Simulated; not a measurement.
Values are calculated unless marked as measured or tabulated.
The barium ion Ba3+, configuration [Kr] 4d9 5s2 5p6 (not the ground configuration). Code: a radial shooting solver on a logarithmic mesh with Libxc functionals. Model: scalar-relativistic Kohn-Sham, PBE, spin-polarised, spherical densities, point nucleus; open shells are filled with parallel spins first (spin-orbit coupling, left out, can overturn this in heavy ions).

Local quantities along the radius. ELF = 1/(1 + alpha^2) is the electron localisation function; alpha = (tau - tau_W)/tau_unif compares the Pauli kinetic energy density with that of the uniform gas (summed over spins); 4 pi r^2 rho is in e/bohr; r v_xc is r times the local exchange-correlation potential of spin up (hartree bohr). tau is taken from the large components.

r (bohr)    ELF    alpha  4 pi r^2 rho    r v_xc
0.001792  0.999  0.02492         6.417   -0.1372
0.002372  0.999  0.02672         10.02   -0.1611
0.003113  0.999  0.02969         15.15   -0.1910
0.004119  0.999  0.03468         22.55   -0.2288
0.00545   0.998  0.04300         32.37   -0.2740
0.007211  0.997  0.05744         44.31   -0.3257
0.009465  0.993  0.08319         56.65   -0.3797
0.01252   0.982   0.1363         67.50   -0.4347
0.01657   0.939   0.2544         73.10   -0.4823
0.02192   0.781   0.5293         71.56   -0.5161
0.02901   0.468    1.066         65.95   -0.5363
0.03808   0.321    1.454         64.94   -0.5611
0.05038   0.464    1.075         75.69   -0.6662
0.06666   0.702   0.6509         91.83   -0.8117
0.0882    0.730   0.6087         93.96   -0.8949
0.1158    0.483    1.035         78.17   -0.8921
0.1532    0.336    1.405         69.28   -0.9108
0.2027    0.621   0.7813         79.88    -1.122
0.2682    0.760   0.5627         74.31    -1.216
0.352     0.442    1.123         43.22    -1.063
0.4657    0.235    1.803         28.04   -0.9670
0.6162    0.718   0.6261         32.34    -1.263
0.8153    0.668   0.7052         23.79    -1.245
1.07      0.283    1.593         11.71    -1.026
1.416     0.491    1.019         7.943    -1.043
1.874     0.827   0.4573         5.408    -1.053
2.479     0.719   0.6255         1.927   -0.7736
3.254     0.244    1.758        0.3248   -0.5554
4.305     0.010    9.782       0.01970   -0.3191
5.697     0.000    124.9     0.0003321  -0.09369

On this mesh the ELF has minima near r = 0.038, 0.15, 0.41, 1.1 bohr, which separate the shells, and maxima near 0.0010 (1.00), 0.076 (0.75), 0.27 (0.76), 0.71 (0.76), 1.9 (0.83).

Timing: the calculation behind this needed 0.2 s of wall time on one thread (processor not recorded).
